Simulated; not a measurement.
Values are calculated unless marked as measured or tabulated.
Species: neutral silicon. Configuration: [He] 2s2 2p5 3s2 3p2 3d1 (not the ground configuration). Level of theory: scalar-relativistic Kohn-Sham, revPBE, spin-polarised, spherical densities, finite nucleus; open shells are filled with parallel spins first; Fermi nuclear charge, rms radius 3.1224 fm (a radial shooting solver on a logarithmic mesh with Libxc functionals).

Radial electron density D(r) = 4 pi r^2 rho(r):

```
   r/bohr * D(r) (the largest magnitude, 15.8, reaches the edge; | marks zero)
  0.01686 |             *
  0.01947 |                *
  0.02231 |                    *
  0.02577 |                        *
  0.02976 |                             *
  0.03409 |                                  *
  0.03937 |                                        *
  0.04511 |                                            *
   0.0521 |                                                 *
  0.06016 |                                                    *
  0.06893 |                                                      *
  0.07961 |                                                      *
  0.09193 |                                                    *
   0.1053 |                                                *
   0.1216 |                                           *
   0.1405 |                                      *
   0.1609 |                                  *
   0.1859 |                               *
    0.213 |                               *
   0.2459 |                                  *
    0.284 |                                      *
   0.3254 |                                          *
   0.3758 |                                             *
    0.434 |                                             *
   0.4972 |                                         *
   0.5743 |                                  *
   0.6579 |                          *
   0.7598 |                 *
   0.8775 |           *
    1.005 |        *
    1.161 |      *
    1.341 |       *
    1.536 |       *
    1.774 |       *
    2.049 |      *
    2.347 |     *
    2.711 |   *
    3.106 |  *
    3.587 | *
    4.143 |*
    4.746 |*
    5.481 *
     6.33 *
    7.252 *
    8.376 *
    9.673 *
    11.08 *
     12.8 *
    14.66 *
    16.93 *
    19.56 *
    22.41 *
    25.88 *
```

D(r) has 3 maxima, at r = 0.0741, 0.397, 1.66 bohr, and minima at 0.198, 1.19 bohr, inside which lie 2.20, 9.32 electrons.

Run time: the run behind this took 0.23 s of wall time on one thread (processor not recorded).
